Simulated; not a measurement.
[Cu(CN)2]- (CuC2N2⁻), 5 atoms. Hardware: 4 threads of Arm Neoverse V2 on a shared host.

Correlated methods freeze 13 core orbitals.

(1) How many basis functions does each of these runs have, and roughly what does it cost? HF/def2-TZVPD, charge -1 singlet, energy, from earlier orbitals; PBE0-D4/def2-TZVPD, charge 0 doublet at the geometry of the charge -1 singlet, energy, from earlier orbitals; PBE with 50 % exact exchange/def2-TZVPD, charge -1 singlet, energy, from earlier orbitals; PBE-D4/def2-TZVPD, charge -1 singlet, energy, from earlier orbitals; revPBE-D4/def2-TZVPD, charge -1 singlet, energy and forces, from earlier orbitals; B97M-V/def2-TZVPD, charge -1 singlet, energy, from earlier orbitals; B3LYP-D4/def2-TZVPD, charge -1 singlet, energy, from earlier orbitals; PBE0-D4/def2-SVP, charge -1 singlet, energy with a search over starts; PBE with 15 % exact exchange/def2-TZVPD, charge -1 singlet, energy, from earlier orbitals; MP2/def2-TZVPD, charge -1 singlet, energy, from earlier orbitals; r2SCANh-D4/def2-TZVPD, charge -1 singlet, energy, from earlier orbitals; PBE0-D4/def2-SVP, charge 0 doublet at the geometry of the charge -1 singlet, energy with a search over starts.

Results:

(1) Other jobs shared the machine, so times can vary by a factor of up to 3. A dash marks memory too small to be measured apart from the calling script's.

```
                                                                                                          run  functions  fitting or Cholesky vectors  wall time  peak host memory (GiB)
                                        PBE0-D4/def2-SVP, charge -1 singlet, energy with a search over starts         87                          922      1.1 s                       –
                                              HF/def2-TZVPD, charge -1 singlet, energy, from earlier orbitals        196                         1570      1.2 s                       –
                                          PBE-D4/def2-TZVPD, charge -1 singlet, energy, from earlier orbitals        196                         1175      1.5 s                       –
                            revPBE-D4/def2-TZVPD, charge -1 singlet, energy and forces, from earlier orbitals        196                         1175      1.9 s                       –
                                             MP2/def2-TZVPD, charge -1 singlet, energy, from earlier orbitals        196                         1410      1.9 s                       –
                    PBE with 15 % exact exchange/def2-TZVPD, charge -1 singlet, energy, from earlier orbitals        196                         1244      1.9 s                       –
                    PBE with 50 % exact exchange/def2-TZVPD, charge -1 singlet, energy, from earlier orbitals        196                         1442      2.3 s                       –
                                        B3LYP-D4/def2-TZVPD, charge -1 singlet, energy, from earlier orbitals        196                         1244      2.4 s                       –
                                      r2SCANh-D4/def2-TZVPD, charge -1 singlet, energy, from earlier orbitals        196                         1188      3.5 s                       –
PBE0-D4/def2-SVP, charge 0 doublet at the geometry of the charge -1 singlet, energy with a search over starts         87                          922      3.6 s                       –
                                          B97M-V/def2-TZVPD, charge -1 singlet, energy, from earlier orbitals        196                         1175        6 s                       –
 PBE0-D4/def2-TZVPD, charge 0 doublet at the geometry of the charge -1 singlet, energy, from earlier orbitals        196                         1254      9.5 s                    0.86
```
